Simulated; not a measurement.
Isomers of C₂H₈FNSi, relaxed with PBE0-D4/def2-TZVP; electronic energies, one conformer each and not always the lowest. Functionals use def2-TZVPP; CBS adds triple-zeta CCSD(T) − MP2 to the MP2 limit of def2-TZVPP and def2-QZVPP.

Q: Order them by energy at frozen-core CCSD(T)/CBS, lowest first. (An estimate is asked.)
A. `CN[SiH](C)F`
B. `C[Si](C)(N)F`
C. `CN([SiH3])CF`

A: B (0.0 kcal/mol), A (21.9 kcal/mol), C (90.2 kcal/mol).

Q: How do MP2/CBS(def2), r2SCAN-D4, B3LYP-D4, HF/CBS(def2) place them (kcal/mol, against `C[Si](C)(N)F`)? (Estimate.)

A: The calculation gave: 
```csv
isomer,MP2/CBS(def2),r2SCAN-D4,B3LYP-D4,HF/CBS(def2)
`CN[SiH](C)F`,22.7,22.7,20.9,19.6
`CN([SiH3])CF`,93.6,89.6,86.3,86.9
```

B3LYP here is the variant with VWN-RPA as its local correlation; programs differ in this.

Wall times of runs on species here: CCSD(T)/def2-TZVPP single point (3 runs), 2.1 to 5.2 min each. They ran on 4 threads of Arm Neoverse V1 or Intel Xeon at 2.8 GHz. Shared hosts; development build.
